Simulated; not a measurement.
Species: Ts. Configuration: [Rn] 5f14 6d10 7s2 7p5 (a chosen configuration; the ground configuration is not known). Calculated with a radial shooting solver on a logarithmic mesh with Libxc functionals: Dirac Kohn-Sham, PBE, spin-unpolarised, spherical densities, finite nucleus; open shells fill j = l - 1/2 first; Fermi nuclear charge, rms radius 6.13 fm (estimated from 0.836 A^(1/3) + 0.57 fm).

Radial electron density D(r) = 4 pi r^2 rho(r):

r (bohr),D(r) (e/bohr)
0.0005044,51.42
0.0005919,60.72
0.0006946,71.25
0.0008151,83.03
0.0009565,96.10
0.001122,110.4
0.001317,125.7
0.001558,142.7
0.001829,159.4
0.002146,175.8
0.002518,191.4
0.002955,205.3
0.003468,216.4
0.00407,223.7
0.004776,226.6
0.005604,224.5
0.006577,217.8
0.007718,207.7
0.009057,196.5
0.01063,187.3
0.01247,183.3
0.01464,187.2
0.01718,199.0
0.02032,216.7
0.02384,232.2
0.02798,239.1
0.03284,233.5
0.03853,218.2
0.04522,203.4
0.05307,201.5
0.06227,216.7
0.07308,238.1
0.08576,245.4
0.1006,226.8
0.1181,194.2
0.1386,174.8
0.1626,181.5
0.1909,194.8
0.224,183.4
0.2649,140.8
0.3109,100.2
0.3649,83.67
0.4282,84.63
0.5025,82.17
0.5897,68.55
0.692,51.11
0.812,37.45
0.9529,28.46
1.118,21.90
1.312,16.38
1.54,11.72
1.807,8.056
2.121,5.346
2.489,3.443
2.921,2.148
3.455,1.246
4.054,0.6872
4.758,0.3401
5.583,0.1467
6.552,0.05333
7.689,0.01565
9.023,0.003540
10.59,0.0005925

D(r) has 5 maxima, at r = 0.00485, 0.0282, 0.0831, 0.195, 0.449 bohr, and minima at 0.0126, 0.0498, 0.143, 0.383 bohr, inside which lie 2.34, 10.40, 30.26, 63.86 electrons.

Cost: the run behind this needed 0.24 s of wall time on one thread (processor not recorded).
